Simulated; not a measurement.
Ionisation ladder of titanium, from Ti II to Ti VII. Each ion is in the ground configuration listed by NIST, and IE = E(next ion) - E(this ion). All-electron calculation, scalar-relativistic Kohn-Sham, SCAN, spin-polarised, spherical densities, finite nucleus; open shells are filled with parallel spins first; meta-GGA in the generalised Kohn-Sham scheme; Fermi nuclear charge, rms radius 3.5921 fm. Program: a radial shooting solver on a logarithmic mesh with Libxc functionals.

species  configuration  IE, Delta-SCF (eV)  <r> HOMO (bohr)  IE, NIST (eV)       kind  error (eV)
Ti II     [Ar] 3d2 4s1              14.036             3.11         13.576       exp.      +0.461
Ti III        [Ar] 3d2              27.230             1.42         27.492       exp.      -0.262
Ti IV         [Ar] 3d1              42.918             1.25         43.267       exp.      -0.349
Ti V              [Ar]              100.07             1.03          99.30       exp.        +0.8
Ti VI     [Ne] 3s2 3p5              119.90            0.998         119.53  semi-emp.        +0.4
Ti VII    [Ne] 3s2 3p4              139.87            0.972          140.7  semi-emp.        -0.8

Reference values: NIST Atomic Spectra Database (exp. = measured, semi-emp. = semi-empirical, theory = theoretical value adopted there). The ionisation energy per charge of the ion left behind rises most, in proportion, at Ti V ([Ar]), from 10.730 to 20.013 eV. Against the entries that are not theoretical the mean signed error is +0.4 % and the largest +3.4 %. Open shells are spherical and high-spin; term and fine-structure splittings are not resolved.

Timing: 7 timed runs behind this needed 0.2 to 0.42 s of wall time each (median 0.22 s), on one thread (processor not recorded).
